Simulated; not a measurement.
The numbers below are computed, except where a source is named.
Q: Level of theory: scalar-relativistic Kohn-Sham, PBE, spin-polarised, spherical densities, point nucleus; open shells are filled with parallel spins first (spin-orbit coupling, left out, can overturn this in heavy ions) (a radial shooting solver on a logarithmic mesh with Libxc functionals). Each species is in its NIST ground configuration. Rank Ru, Hs, Fe, Os by radius at which the density is 0.001 e/bohr^3 (bohr), largest first.

A: Os 4.61, Hs 4.61, Fe 4.47, Ru 4.47.

Timing: 8 timed runs behind this took 0.15 to 0.4 s of wall time each (median 0.26 s), on one thread (processor not recorded).
